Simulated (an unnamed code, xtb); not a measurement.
System: phosphanylboronic acid, sum formula H₄BPO₂, net charge 0, singlet state. SMILES: OB(O)P

Atoms: O1, B2, O3, P4, H5, H6, H7, H8. Bonds: O1-B2, O1-H5, B2-O3, B2-P4, O3-H6, P4-H7, P4-H8.

Optimised bond lengths (Å) and angles (degrees) at several levels: GFN-FF with xtb; GFN1-xTB with xtb; GFN2-xTB with xtb; HF/def2-TZVP with the unnamed code; r2SCAN/def2-TZVP with the unnamed code; B3LYP-D3(BJ)/def2-TZVP with the unnamed code; PBE0/def2-TZVP with the unnamed code.

| coordinate | GFN-FF | GFN1-xTB | GFN2-xTB | HF/def2-TZVP | r2SCAN/def2-TZVP | B3LYP-D3(BJ)/def2-TZVP | PBE0/def2-TZVP |
|---|---|---|---|---|---|---|---|
| O1-B2 | 1.378 | 1.379 | 1.352 | 1.356 | [?] | 1.369 | 1.366 |
| O1-H5 | 0.977 | 0.958 | 0.956 | 0.940 | [?] | 0.961 | 0.958 |
| B2-O3 | 1.376 | 1.364 | 1.341 | 1.348 | [?] | 1.360 | 1.357 |
| B2-P4 | 1.922 | 1.927 | 1.932 | 1.955 | [?] | 1.945 | 1.941 |
| O3-H6 | 0.974 | 0.961 | 0.959 | 0.944 | [?] | 0.966 | 0.963 |
| P4-H7 | 1.382 | 1.398 | 1.385 | 1.407 | [?] | 1.419 | 1.420 |
| P4-H8 | 1.382 | 1.393 | 1.378 | 1.402 | [?] | 1.414 | 1.416 |
| B2-O1-H5 | 116.8 | 117.2 | 118.3 | 116.6 | [?] | 115.2 | 114.6 |
| O1-B2-O3 | 122.5 | 117.1 | 119.4 | 118.5 | [?] | 118.3 | 118.3 |
| O1-B2-P4 | 119.9 | 124.9 | 124.4 | 123.5 | [?] | 123.7 | 123.8 |
| O3-B2-P4 | 117.6 | 117.8 | 116.1 | 117.8 | [?] | 117.7 | 117.7 |
| B2-O3-H6 | 109.1 | 114.7 | 116.0 | 113.8 | [?] | 112.7 | 112.1 |

**Question.** What belongs in the gaps?

**Answer.** 
- O1-B2, r2SCAN/def2-TZVP: 1.370
- O1-H5, r2SCAN/def2-TZVP: 0.961
- B2-O3, r2SCAN/def2-TZVP: 1.361
- B2-P4, r2SCAN/def2-TZVP: 1.940
- O3-H6, r2SCAN/def2-TZVP: 0.966
- P4-H7, r2SCAN/def2-TZVP: 1.420
- P4-H8, r2SCAN/def2-TZVP: 1.416
- B2-O1-H5, r2SCAN/def2-TZVP: 114.4
- O1-B2-O3, r2SCAN/def2-TZVP: 118.2
- O1-B2-P4, r2SCAN/def2-TZVP: 123.7
- O3-B2-P4, r2SCAN/def2-TZVP: 117.9
- B2-O3-H6, r2SCAN/def2-TZVP: 111.7
